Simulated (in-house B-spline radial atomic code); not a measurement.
How numerical settings move a run on the plutonium ion Pu⁺, [Rn] 5f6 7s1. Computed with an all-electron radial atomic-structure program (B-spline basis): Dirac-Kohn-Sham PBE0, spherical fractional occupations, Fermi nucleus of rms radius 5.8948 fm.

Command:
```bash
python run_scf.py task.json out
```
Settings of the sound reference run:
```
Z                94
electrons        93
configuration    [Rn] 5f6 7s1
hamiltonian      dirac
method           pbe0
spin_polarised   False
nucleus          fermi
rms_radius       5.8948
mass_number      244
atomic_mass      244.0642
speed_of_light   137.036
knot_spacing     0.22
spline_order     8
gauss_points     12
box_radius       35.29
max_iterations   70
damping          0.5
damped_steps     3
diis_vectors     10
tolerance        1e-08
start            Thomas-Fermi
```

Time taken, with all properties: 3.2 s on 1 thread of Arm Neoverse N1, with other jobs on the host.

It converges in 11 iterations to -29667.142504 hartree, with 5f7/2 at -7.29667 eV. The other runs change the listed settings, some to values that make no sense; their results aren't properties of the atom or ion. Radii are in bohr (the nuclear one in fm), a minus after a letter asks for a j subshell, and «unchanged» means within 1e-8 hartree. The run stops when the residual is below 10 × tolerance × max(1, Z/10), or a noise floor if that is larger, and the energy moves by less than 1e-8 × √|E| hartree; so very loose and very tight tolerances often act alike.

```tsv
changed settings	outcome
electrons = 94, configuration = [Rn] 5f6 7s1 1f1, max_iterations = 60	stopped with error: there is no 1f shell
damping = 0.95	converged in 13 iterations, energy unchanged, 5f7/2 level +4.1e-05 eV
max_iterations = 3	not converged after 3 iterations, last residual 1.1e-01, last energy +4.96e-01 hartree from the reference
max_iterations = 8	not converged after 8 iterations, last residual 8.2e-04, last energy +2.75e-05 hartree from the reference
damping = 0.2	converged in 13 iterations, energy unchanged
spline_order = 10, max_iterations = 75, tolerance = 1e-06	converged in 10 iterations, energy +5.74e-06 hartree from the reference, 5f7/2 level +4.7e-04 eV
start = bare nucleus	converged in 14 iterations, energy unchanged, 5f7/2 level +2.2e-05 eV
spline_order = 7, max_iterations = 5	not converged after 5 iterations, last residual 2.2e-02, last energy +1.30e-02 hartree from the reference
method = hf, speed_of_light = 84.61973	converged in 11 iterations to -30132.9654 hartree, a different physical problem
damping = 0.8	converged in 13 iterations, energy unchanged, 5f7/2 level +2.4e-05 eV
knot_spacing = 2, max_iterations = 8, diis_vectors = 2, tolerance = 1e-10	not converged after 8 iterations, last residual 3.0e-06, last energy +8.61e+03 hartree from the reference
```

(1) What happens with knot_spacing = 0.3, spline_order = 6, max_iterations = 12, damping = 0?

(2) What happens with max_iterations = 2?

(3) What happens with knot_spacing = 0.3, max_iterations = 100, damping = 0.8, tolerance = 0.0001?

(4) What happens with max_iterations = 12?

## Answers

(1) Not converged after 12 iterations, last residual 2.5e-05, last energy +2.93e-03 hartree from the reference.

(2) Not converged after 2 iterations, last residual 4.8e-01, last energy +6.66e+00 hartree from the reference.

(3) Converged in 11 iterations, energy +2.78e-04 hartree from the reference, 5f7/2 level -1.2e-03 eV.

(4) Converged in 11 iterations, energy unchanged.
